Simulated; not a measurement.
Results of a calculation; reference values are marked as such.
All-electron atom: Tb3+ in [Xe] 4f8 (the NIST ground configuration).

Level of theory: scalar-relativistic Kohn-Sham, PBE, spin-polarised, spherical densities, finite nucleus; open shells are filled with parallel spins first (spin-orbit coupling, left out, can overturn this in heavy ions); Fermi nuclear charge, rms radius 5.06 fm (a radial shooting solver on a logarithmic mesh with Libxc functionals).

Energy parts (eV):
part                      energy
total                 -318555.47
kinetic                342812.18
electron-nucleus      -776518.90
Hartree                122094.45
exchange-correlation    -6943.20

Orbitals (lengths in bohr, moments of r in powers of bohr; r(max) is where P^2 peaks):
orbital,occ.,eigenvalue (eV),<r>,r(max)
1s up,1,-51883.04,0.02151,0.01364
1s down,1,-51883.04,0.02151,0.01364
2s up,1,-8627.343,0.09151,0.07750
2s down,1,-8627.296,0.09150,0.07750
2p up,3,-7670.280,0.08089,0.06280
2p down,3,-7670.247,0.08089,0.06280
3s up,1,-1939.850,0.2395,0.2198
3s down,1,-1937.481,0.2393,0.2197
3p up,3,-1644.624,0.2382,0.2158
3p down,3,-1642.266,0.2380,0.2157
3d up,5,-1259.517,0.2167,0.1765
3d down,5,-1257.713,0.2164,0.1764
4s up,1,-412.1383,0.5410,0.5046
4s down,1,-406.7646,0.5410,0.5045
4p up,3,-314.8046,0.5728,0.5268
4p down,3,-309.4827,0.5730,0.5266
4d up,5,-181.1307,0.6214,0.5463
4d down,5,-175.8760,0.6224,0.5461
4f up,7,-36.0133,0.8170,0.5495
4f down,1,-31.3200,0.8506,0.5520
5s up,1,-77.5506,1.291,1.166
5s down,1,-74.9008,1.310,1.178
5p up,3,-53.5423,1.492,1.316
5p down,3,-51.5992,1.519,1.335

The highest occupied level is 4f down at -31.320 eV. Summed over all electrons, <r^2> = 34.66 bohr^2, which gives a Langevin (diamagnetic) susceptibility term of -27.4 x 10^-6 cm^3/mol. For comparison, the ionisation energy in NIST's Atomic Spectra Database is 39.33 eV (semi-empirical). In exact Kohn-Sham theory the highest level is minus the ionisation energy, but local and semilocal functionals leave it too shallow, through self-interaction and a potential that decays too fast; potentials with the right tail come closer. The spin density at the nucleus is 1.39 e/bohr^3 (1s 0.01, 2s -0.94, 3s -15.78, 4s 2.81, 5s 15.29). The electron density at the nucleus is 7.203e+05 e/bohr^3 (large components only). Spin moment in Bohr magnetons: 6.

The calculation behind this took 0.27 s (wall time) on one thread (processor not recorded).
